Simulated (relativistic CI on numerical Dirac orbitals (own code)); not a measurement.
Calculated at this level of theory: Dirac-Coulomb-Breit CI, KLI orbitals optimised for each configuration, model QED (radiative potential, 1s self-energy scaled to tabulated hydrogen-like ionisation energies), unscaled Slater integrals (own radial code, finite nucleus).

CI space (outside the closed core [Kr] 4d10): 4f14 5s2 5p5, 4f14 5s 5p6, 4f14 5s2 5p4 5d, 4f14 5s 5p5 5d, 4f14 5s2 5p4 5f, 4f14 5s2 5p4 5g, 4f14 5s 5p5 5f, 4f13 5s2 5p6, 4f14 5p6 5d, 4f14 5s2 5p4 6s, 4f14 5s 5p4 5d2, 4f14 5s 5p5 5g, 4f14 5s2 5p3 5d 5f, 4f14 5s2 5p4 6p, 4f14 5p6 5f, 4f13 5s2 5p5 5d, 4f14 5p6 6s, 4f14 5s 5p5 6s, 4f14 5s 5p4 5d 6s, 4f14 5s2 5p4 6d, 4f14 5s2 5p3 5f 6s, 4f14 5s 5p5 6p, 4f14 5p6 5g, 4f14 5s2 5p4 6f, 4f14 5s2 5p3 5d2, 4f14 5s2 5p2 5d3, 4f14 5s 5p3 5d3, 4f14 5s2 5p2 5d2 5f, 4f14 5s2 5p2 5d2 5g, 4f14 5s 5p3 5d2 5f, 4f14 5s2 5p3 6s2, 4f14 5s2 5p2 5d 6s2, 4f14 5s 5p3 5d 6s2, 4f14 5s2 5p2 5f 6s2, 4f14 5s2 5p2 5g 6s2, 4f14 5s 5p3 5f 6s2. Double excitations out of closed p, d and f shells are left out; levels of such configurations are missing from the list, as are those of other unlisted configurations, and high levels can miss mixing partners. These lack a partner that the ground configuration has and come out too high: 4f14 5s2 5p4 6s, 4f14 5s 5p5 5g, 4f14 5s2 5p4 6p, 4f13 5s2 5p5 5d, 4f14 5s 5p5 6s.

At this charge energies of transitions that change n are usually good to better than 1 %, and those within a shell (Δn = 0) to a few per cent.

Outline of the computed level scheme of Cm XXX. Lowest level of each configuration: 4f14 5s2 5p5 2P°_3/2 at 0.000 eV; 4f14 5s2 5p4 5d 4D_3/2 at 110.834 eV; 4f14 5s 5p6 2S_1/2 at 169.673 eV; 4f14 5s2 5p3 5d2 4F°_3/2 at 226.916 eV.

Some strong electric-dipole decays among the lowest 45 levels: 4f14 5s2 5p4 5d 2S_1/2 → 4f14 5s2 5p5 2P°_3/2 (2.8e+12 s⁻¹); 4f14 5s2 5p4 5d 2D_5/2 → 4f14 5s2 5p5 2P°_3/2 (2.2e+12 s⁻¹); 4f14 5s2 5p4 5d 2P_3/2 → 4f14 5s2 5p5 2P°_3/2 (1.9e+12 s⁻¹); 4f14 5s2 5p4 5d 2P_1/2 → 4f14 5s2 5p5 2P°_1/2 (1.3e+12 s⁻¹); 4f14 5s2 5p4 5d 2D_3/2 → 4f14 5s2 5p5 2P°_1/2 (8.5e+11 s⁻¹); 4f14 5s 5p6 2S_1/2 → 4f14 5s2 5p5 2P°_3/2 (7.5e+11 s⁻¹); 4f14 5s2 5p4 5d 2D_5/2 → 4f14 5s2 5p5 2P°_3/2 (7.4e+11 s⁻¹); 4f14 5s2 5p4 5d 2P_3/2 → 4f14 5s2 5p5 2P°_3/2 (5.1e+11 s⁻¹).

LS names give the leading component of a level, which can be under half, so a name can repeat, a term be missing and a line seem to break the LS rules.

Cost: the calculation behind this took 15 s on one thread of AMD EPYC 7B13 (Zen 3). The host was shared, so the time is rough.
